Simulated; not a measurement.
Two members of one family (Series AsX3), computed with an electronic-structure code in the gas phase. The two geometries come from different levels. Binding counts from free atoms in the multiplicity of their measured ground term, without zero-point energy. A dash marks a value that wasn't run or was left out as unsound. The structures are stationary points that may keep the symmetry of their start. Remarks come from the PBE and PBE0 runs and from stability tests at other levels; not every state was tested. HOMO above LUMO (over both spins in singlets and doublets, within one spin in higher multiplets; at PBE or PBE0), or a gap under 0.15 eV within one spin, warns that the state may not be the lowest or that an electron is smeared out.

First: As(NMe2)3 (singlet, charge 0, r2SCAN-D4/def2-SVP geometry).

```xyz
28

As    0.397    0.548   -0.839
N     0.318   -1.301   -1.000
C     1.349   -1.926   -1.799
C    -0.254   -2.161    0.008
H     2.202   -2.306   -1.195
H     1.750   -1.208   -2.534
H     0.940   -2.788   -2.362
H    -1.040   -1.623    0.557
H    -0.716   -3.053   -0.461
H     0.499   -2.529    0.739
N    -1.404    0.707   -0.311
C    -1.781    2.020    0.179
C    -2.371    0.191   -1.262
H    -1.951    2.761   -0.633
H    -1.000    2.416    0.845
H    -2.722    1.947    0.755
H    -2.029   -0.771   -1.668
H    -3.341    0.029   -0.757
H    -2.559    0.880   -2.117
N     1.057    0.976    0.843
C     2.439    1.392    0.910
C     0.545    0.419    2.073
H     2.574    2.192    1.665
H     2.764    1.796   -0.064
H     3.133    0.567    1.183
H    -0.510    0.137    1.944
H     1.111   -0.476    2.410
H     0.601    1.168    2.888
```

```tsv
level	HOMO (eV)	LUMO (eV)	gap (eV)	vertical triplet (eV)	binding per atom (eV)
PBE-D4/def2-SVP	-4.39	0.01	4.39	–	3.97
PBE-D4/def2-TZVP	-4.53	-0.31	4.22	–	3.94
revPBE-D4/def2-TZVP	-4.48	-0.18	4.30	–	3.85
r2SCAN-D4/def2-TZVP	-4.74	-0.08	4.67	4.31	3.83
PBE0-D4/def2-TZVP	-5.79	0.53	6.32	4.50	3.86
```

Remarks: gap within one spin near zero at PBE or PBE0 (triplet), HOMO above LUMO (triplet).

Second: As(iPr)3 (singlet, charge 0, PBE-D4/def2-SVP geometry).

```xyz
31

As    0.147    0.435    0.623
C    -0.690    1.314   -1.007
C    -0.084    2.712   -1.167
C    -2.217    1.400   -0.940
H    -0.409    0.680   -1.876
H     1.022    2.698   -1.227
H    -0.357    3.359   -0.307
H    -0.462    3.205   -2.089
H    -2.606    1.929   -1.836
H    -2.706    0.407   -0.909
H    -2.557    1.978   -0.054
C    -1.119   -1.144    0.810
C    -2.254   -0.745    1.760
C    -0.436   -2.421    1.304
H    -1.529   -1.332   -0.207
H    -2.783    0.172    1.438
H    -1.862   -0.557    2.782
H    -3.009   -1.557    1.838
H    -1.188   -3.231    1.426
H     0.337   -2.797    0.606
H     0.040   -2.273    2.297
C     1.691   -0.516   -0.296
C     2.667   -1.004    0.781
C     2.422    0.349   -1.326
H     1.245   -1.390   -0.820
H     2.182   -1.641    1.545
H     3.126   -0.143    1.313
H     3.494   -1.594    0.328
H     3.277   -0.216   -1.758
H     1.775    0.656   -2.169
H     2.845    1.266   -0.864
```

**Question.** Estimate the same table for the second.

**Answer.** 
```json
{"level": "PBE-D4/def2-SVP", "HOMO (eV)": "-5.10", "LUMO (eV)": "0.26", "gap (eV)": "5.36", "vertical triplet (eV)": "–", "binding per atom (eV)": "4.12"}
{"level": "PBE-D4/def2-TZVP", "HOMO (eV)": "-5.19", "LUMO (eV)": "-0.05", "gap (eV)": "5.14", "vertical triplet (eV)": "4.79", "binding per atom (eV)": "4.09"}
{"level": "revPBE-D4/def2-TZVP", "HOMO (eV)": "-5.13", "LUMO (eV)": "0.08", "gap (eV)": "5.21", "vertical triplet (eV)": "–", "binding per atom (eV)": "4.01"}
{"level": "r2SCAN-D4/def2-TZVP", "HOMO (eV)": "-5.39", "LUMO (eV)": "0.22", "gap (eV)": "5.61", "vertical triplet (eV)": "4.87", "binding per atom (eV)": "4.02"}
{"level": "PBE0-D4/def2-TZVP", "HOMO (eV)": "-6.20", "LUMO (eV)": "0.79", "gap (eV)": "6.99", "vertical triplet (eV)": "4.93", "binding per atom (eV)": "4.04"}
```

Remarks: gap within one spin near zero at PBE or PBE0 (triplet).

Wall time of the runs: PBE-D4/def2-SVP single point (2 runs, 28 to 31 atoms), 6 to 13 s each; revPBE-D4/def2-TZVP single point (2 runs, 28 to 31 atoms), 18 to 27 s each; PBE-D4/def2-TZVP single point (4 runs, 28 to 31 atoms), 13 to 86 s each; PBE-D4/def2-SVP relaxation (31 atoms), 55 s; r2SCAN-D4/def2-SVP relaxation (28 atoms), 56 s; r2SCAN-D4/def2-TZVP single point (4 runs, 28 to 31 atoms), 22 s to 2.4 min each; PBE0-D4/def2-TZVP single point (6 runs, 28 to 31 atoms), 30 s to 4.3 min each. They ran on 6 threads of Intel Xeon at 2.5 GHz. Launch command: `dft run in.yaml --threads 6 --pin off --events-out ev --progress --plain --max-ram 7833MiB`. This isn't a like-for-like benchmark. The hosts were shared with other jobs. The program was a development build.
